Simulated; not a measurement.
All-electron atom: Sg I in [Rn] 5f14 6d4 7s2.

All-electron calculation, scalar-relativistic Kohn-Sham, r2SCAN, spin-unpolarised, spherical densities, finite nucleus; meta-GGA in the generalised Kohn-Sham scheme; Fermi nuclear charge, rms radius 5.97 fm (estimated from 0.836 A^(1/3) + 0.57 fm). Program: a radial shooting solver on a logarithmic mesh with Libxc functionals.

Energy parts (eV):
total: -1100957.26
kinetic: 1394896.18
electron-nucleus: -2878505.16
Hartree: 399359.55
exchange-correlation: -16707.82

Orbitals (lengths in bohr, moments of r in powers of bohr; r(max) is where P^2 peaks):
[
 {"orbital": "1s", "occ.": "2", "eigenvalue (eV)": "-165870.4", "<r>": "0.01087", "<1/r>": "163.2", "r(max)": "0.006074", "<r^4>": "8.802e-08"},
 {"orbital": "2s", "occ.": "2", "eigenvalue (eV)": "-32920.64", "<r>": "0.04557", "<1/r>": "38.59", "r(max)": "0.03812", "<r^4>": "0.00001112"},
 {"orbital": "2p", "occ.": "6", "eigenvalue (eV)": "-25656.10", "<r>": "0.04465", "<1/r>": "29.10", "r(max)": "0.03432", "<r^4>": "0.00001217"},
 {"orbital": "3s", "occ.": "2", "eigenvalue (eV)": "-8696.790", "<r>": "0.1183", "<1/r>": "13.95", "r(max)": "0.1093", "<r^4>": "0.0003922"},
 {"orbital": "3p", "occ.": "6", "eigenvalue (eV)": "-6735.982", "<r>": "0.1262", "<1/r>": "11.36", "r(max)": "0.1160", "<r^4>": "0.0005381"},
 {"orbital": "3d", "occ.": "10", "eigenvalue (eV)": "-5398.040", "<r>": "0.1160", "<1/r>": "10.31", "r(max)": "0.09582", "<r^4>": "0.0004281"},
 {"orbital": "4s", "occ.": "2", "eigenvalue (eV)": "-2408.647", "<r>": "0.2529", "<1/r>": "6.107", "r(max)": "0.2424", "<r^4>": "0.007422"},
 {"orbital": "4p", "occ.": "6", "eigenvalue (eV)": "-1771.083", "<r>": "0.2792", "<1/r>": "5.123", "r(max)": "0.2664", "<r^4>": "0.01133"},
 {"orbital": "4d", "occ.": "10", "eigenvalue (eV)": "-1258.800", "<r>": "0.2884", "<1/r>": "4.600", "r(max)": "0.2690", "<r^4>": "0.01386"},
 {"orbital": "4f", "occ.": "14", "eigenvalue (eV)": "-762.1848", "<r>": "0.2763", "<1/r>": "4.249", "r(max)": "0.2286", "<r^4>": "0.01326"},
 {"orbital": "5s", "occ.": "2", "eigenvalue (eV)": "-585.0471", "<r>": "0.5077", "<1/r>": "2.846", "r(max)": "0.4887", "<r^4>": "0.1153"},
 {"orbital": "5p", "occ.": "6", "eigenvalue (eV)": "-378.2820", "<r>": "0.5803", "<1/r>": "2.380", "r(max)": "0.5522", "<r^4>": "0.2017"},
 {"orbital": "5d", "occ.": "10", "eigenvalue (eV)": "-197.0009", "<r>": "0.6620", "<1/r>": "2.020", "r(max)": "0.6104", "<r^4>": "0.3669"},
 {"orbital": "5f", "occ.": "14", "eigenvalue (eV)": "-30.3591", "<r>": "0.8615", "<1/r>": "1.523", "r(max)": "0.7019", "<r^4>": "1.459"},
 {"orbital": "6s", "occ.": "2", "eigenvalue (eV)": "-92.2233", "<r>": "1.084", "<1/r>": "1.242", "r(max)": "1.001", "<r^4>": "2.467"},
 {"orbital": "6p", "occ.": "6", "eigenvalue (eV)": "-41.4448", "<r>": "1.373", "<1/r>": "0.9482", "r(max)": "1.218", "<r^4>": "6.778"},
 {"orbital": "6d", "occ.": "4", "eigenvalue (eV)": "-3.6857", "<r>": "2.347", "<1/r>": "0.5580", "r(max)": "1.728", "<r^4>": "90.84"},
 {"orbital": "7s", "occ.": "2", "eigenvalue (eV)": "-7.0417", "<r>": "2.998", "<1/r>": "0.4205", "r(max)": "2.546", "<r^4>": "163.0"}
]

The highest occupied level is 6d at -3.686 eV. Summed over all electrons, <r^2> = 85.68 bohr^2, which gives a Langevin (diamagnetic) susceptibility term of -67.9 x 10^-6 cm^3/mol. The electron density at the nucleus is 2.34e+07 e/bohr^3 (large components only). The density falls to 0.001 e/bohr^3 at r = 4.81 bohr.

Timing: the run behind this took 0.22 s of wall time on one thread (processor not recorded).
